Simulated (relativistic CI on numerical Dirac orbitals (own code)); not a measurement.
**What each ingredient does to the levels of Ac XVIII**

Base calculation: Dirac-Coulomb-Breit CI, separate exchange-only KLI orbitals for each configuration, model QED (radiative potential, 1s self-energy scaled to tabulated hydrogen-like ionisation energies), unscaled Slater integrals.

CI space (outside the closed core [Kr] 4d10 4f14): 5s²5p⁶5d⁴, 5s²5p⁶5d³5f, 5s²5p⁵5d⁵, 5s²5p⁶5d³6s, 5s²5p⁶5d³5g, 5s5p⁶5d⁵, 5s²5p⁶5d³6p, 5s²5p⁵5d⁴5f, 5s²5p⁶5d²5f6s, 5s²5p⁶5d²6s6p, 5s²5p⁶5d³6d, 5s²5p⁵5d⁴5g, 5s5p⁶5d⁴5f, 5s²5p⁵5d⁴6s, 5s²5p⁶5d³7s, 5s²5p⁶5d³6f, 5s²5p⁶5d³7p, 5s²5p⁶5d³8s, 5s²5p⁶5d²5f², 5s²5p⁶5d5f³, 5s²5p⁶5d5f²6s, 5s²5p⁶5d5f²5g, 5s²5p⁶5d5f²6p, 5s²5p⁶5d²6s², 5s²5p⁶5d5f6s², 5s²5p⁶5d5g6s², 5s²5p⁶5d6s²6p, 5p⁶5d⁶, 5p⁵5d⁷, 5s²5p⁶5d²6p², 5s²5p⁶5d5f6p², 5s²5p⁶5d6s6p², 5s²5p⁶5d5g6p², 5s²5p⁶5d6p³. Double excitations out of closed p, d and f shells are left out; levels of such configurations are missing from the list, as are those of other unlisted configurations, and high levels can miss mixing partners. These lack a partner that the ground configuration has and come out too high: 5s²5p⁵5d⁴5f, 5s²5p⁶5d³6d, 5s²5p⁵5d⁴5g, 5s5p⁶5d⁴5f, 5s²5p⁵5d⁴6s.

The lowest level and the first level of each name with at least 55 % of one term (blank where a level has no safe partner in the second run):

```tsv
Level	Base (cm⁻¹)	Shift (cm⁻¹)
5s²5p⁶5d⁴ ³P0	0	0
5s²5p⁶5d⁴ ⁵D1	45393	+25
5s²5p⁶5d⁴ ⁵D2	65759	+733
5s²5p⁶5d⁴ ⁵D0	108208	+227
5s²5p⁶5d⁴ ³H5	123669	+1950
5s²5p⁶5d⁴ ³G4	137195	+2481
5s²5p⁶5d⁴ ³D1	187926	+1598
5s²5p⁶5d⁴ ³G5	188346	+2243
5s²5p⁶5d⁴ ¹S0	227110	+4916
5s²5p⁶5d⁴ ¹D2	237815	+3575
5s²5p⁶5d³6s ⁵F1	765569	
5s²5p⁶5d³6s ⁵F3	816082	
5s²5p⁶5d³6s ³P0	845701
```

At this charge energies of transitions that change n are usually good to better than 1 %, and those within a shell (Δn = 0) to a few per cent. Terms inside the open d or f shell come out 10 to 20 % too wide with unscaled integrals.

Question: One thing was changed in a second run, which moved the levels as shown. Which?
A. Breit term removed
B. only the first 3 configurations
C. QED terms removed

Answer: B. Only the first 3 configurations. With fewer configurations the levels that remain lose their mixing partners.

LS names give the leading component of a level, which can be under half, so a name can repeat, a term be missing and a line seem to break the LS rules.

Run times: of two timed runs behind this, the shorter took 0.83 s of wall time and the longer 18 s, on one thread of Arm Neoverse V1. The hosts were shared with other jobs.
